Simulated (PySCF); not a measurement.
C4H9In (SMILES C=[CH][InH][CH2]C), singlet, at a GFN2-xTB geometry (such geometries of metal compounds can be far from the true shape) (all electrons, no relativity), with bond 12-10 at 1.4 times its length.

The PySCF input:
```python
from pyscf import gto, scf, mcscf
import numpy

mol = gto.Mole()
mol.atom = '''
    In    0.157451    0.351585    0.185195
    H     0.323361    2.077986    0.577871
    C    -1.511373   -0.241059   -1.218764
    C    -2.252833    1.005079   -1.683848
    H    -2.186757   -0.924675   -0.697350
    H    -1.084364   -0.781760   -2.067617
    H    -1.576514    1.681370   -2.211095
    H    -2.668775    1.546158   -0.831128
    H    -3.072921    0.747927   -2.358032
    C     1.647717   -1.000557    1.152765
    C     1.611095   -2.302907    0.926090
    H     2.711042   -0.425630    2.077022
    H     2.310285   -3.003879    1.370144
    H     0.865727   -2.744212    0.272230
'''
mol.basis = 'sto-3g'
mol.charge = 0
mol.spin = 0
mol.verbose = 4
mol.build()

mf = scf.RHF(mol)
mf.kernel()
mc = mcscf.CASSCF(mf, 7, 8)
mc.fix_spin_(ss=0.0)
mc.kernel()
occ = numpy.linalg.eigvalsh(mc.fcisolver.make_rdm1(mc.ci, mc.ncas, mc.nelecas))[::-1]
ss = mc.fcisolver.spin_square(mc.ci, mc.ncas, mc.nelecas)[0]
print('natural occupations', occ.round(4), ' <S^2>', round(ss, 4))
```

Problem. Estimate the number of basis functions that CASSCF(8,7)/STO-3G run with PySCF returns for this input.

Solution. 56

Problem. What SCF-reference dipole moment does CASSCF(8,7)/STO-3G give?

Solution. 0.57 D

Problem. Give the natural occupations of the active orbitals at the level CASSCF(8,7)/STO-3G.

Solution. 2.00, 1.98, 1.97, 1.90, 0.10, 0.03, 0.02

Problem. What SCF-reference Mulliken (on the basis functions themselves) charges in atom order does CASSCF(8,7)/STO-3G give?

Solution. In1 0.75, H2 -0.21, C3 -0.26, C4 -0.17, H5 0.03, H6 0.03, H7 0.04, H8 0.04, H9 0.05, C10 -0.18, C11 -0.17, H12 -0.04, H13 0.05, H14 0.04

Problem. What SCF-reference HOMO-LUMO gap does CASSCF(8,7)/STO-3G give?

Solution. 12.81 eV

Problem. What is the computed SCF-reference HOMO energy (CASSCF(8,7)/STO-3G)?

Solution. -7.33 eV
